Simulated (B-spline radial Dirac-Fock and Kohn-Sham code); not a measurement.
# X-ray scattering factor of Bi⁴⁸⁺

System: the Bi⁴⁸⁺ ion, [Ar] 3d10 4s2 4p5.

Input of the calculation (task.json; shells as n, l, electrons):

```json
{"items": [{
  "Z": 83,
  "q": 48,
  "cfg": [[1, 0, 2], [2, 0, 2], [2, 1, 6], [3, 0, 2], [3, 1, 6], [3, 2, 10], [4, 0, 2], [4, 1, 5]],
  "A": 209,
  "rrms": 5.5211,
  "do": ["scatter"],
  "s": [0.0, 0.06, 0.07, 0.09, 0.1, 0.12, 0.14, 0.17, 0.2, 0.24, 0.28, 0.33, 0.39, 0.47, 0.55, 0.65, 0.77, 0.91, 1.08, 1.27, 1.51, 1.78, 2.11],
  "pz": [0, 0.1, 0.14, 0.2, 0.27, 0.38, 0.54, 0.75, 1.1, 1.5, 2.1, 2.9, 4.0, 5.7, 7.9, 11.0, 15.0, 22.0, 30.0, 42.0, 59.0],
  "hv_scatter": [2000, 5000, 10000, 50000, 100000, 200000, 500000, 1000000]
}]}
```

Command: `python xray_run.py task.json out`

Calculated with a radial finite-basis atomic code, using configuration-average Dirac-Fock orbitals. f₀ is the Fourier transform of the spherical electron density, S the Waller-Hartree incoherent function, and s = sin θ/λ.

```
s (Å⁻¹)      f₀       S
      0  35.000   0.000
   0.06  34.959   0.041
   0.07  34.945   0.056
   0.09  34.909   0.092
    0.1  34.888   0.113
   0.12  34.838   0.163
   0.14  34.780   0.221
   0.17  34.677   0.324
    0.2  34.555   0.445
   0.24  34.362   0.635
   0.28  34.137   0.855
   0.33  33.812   1.168
   0.39  33.362   1.595
   0.47  32.668   2.238
   0.55  31.881   2.945
   0.65  30.789   3.890
   0.77  29.363   5.071
   0.91  27.608   6.459
   1.08  25.447   8.095
   1.27  23.123   9.817
   1.51  20.463  11.801
   1.78  17.917  13.774
   2.11  15.381  15.838
```

f₀ starts at the number of electrons, 35, and has fallen to half at s ≈ 1.83 Å⁻¹. The sum of ⟨r²⟩ over the electrons is 1.529 bohr².
